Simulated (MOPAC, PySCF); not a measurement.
[Hf(CH3)4], neutral singlet in the gas phase. 

Cartesian coordinates (Å):
```xyz
17

Hf     0.0046    -0.0011     0.0034
C     -0.3991    -0.5780     2.1064
H     -1.0573    -1.4662     2.1701
H     -0.8998     0.2361     2.6656
H      0.5303    -0.8238     2.6557
C     -0.4708    -1.7042    -1.3353
H     -0.4464    -2.6721    -0.7979
H      0.2453    -1.7825    -2.1763
H     -1.4809    -1.6059    -1.7787
C      2.1405     0.5492    -0.2261
H      2.2656     1.4571    -0.8477
H      2.7235    -0.2575    -0.7114
H      2.6231     0.7557     0.7488
C     -1.2671     1.7321    -0.5423
H     -0.7267     2.6925    -0.4336
H     -2.1724     1.7964     0.0922
H     -1.6121     1.6722    -1.5930
```
Charge 0, multiplicity 1.

All levels are single points at this geometry (r2SCAN-D4/def2-SVP); Pople sets use spherical d functions. Orbital energies aren't observables, and empty levels follow the basis.

```csv
level,HOMO (eV),LUMO (eV),gap (eV),dipole (D),"vertical IE, Delta-SCF (eV)"
B3LYP-D3(BJ)/def2-TZVP in PySCF,-7.16,-0.65,6.50,0.01,–
TPSSh-D3(BJ)/def2-TZVP in PySCF,-6.69,-0.86,5.83,0.01,–
B3LYP/6-311+G** (LANL2DZ on Hf) in PySCF,-7.30,-0.88,6.42,0.01,–
B3LYP/6-31G* (LANL2DZ on Hf) in PySCF,-7.02,-0.56,6.46,0.01,9.01
B3LYP/LANL2DZ in PySCF,-7.09,-0.50,6.59,0.01,–
BP86/6-31G* (LANL2DZ on Hf) in PySCF,-6.00,-1.38,4.62,0.00,–
M06-2X/6-31G* (LANL2DZ on Hf) in PySCF,-8.53,0.52,9.05,0.01,–
HF/6-31G* (LANL2DZ on Hf) in PySCF,-10.58,2.22,12.80,0.02,9.13
PM7 in MOPAC,-11.54,2.24,13.78,0.02,–
```
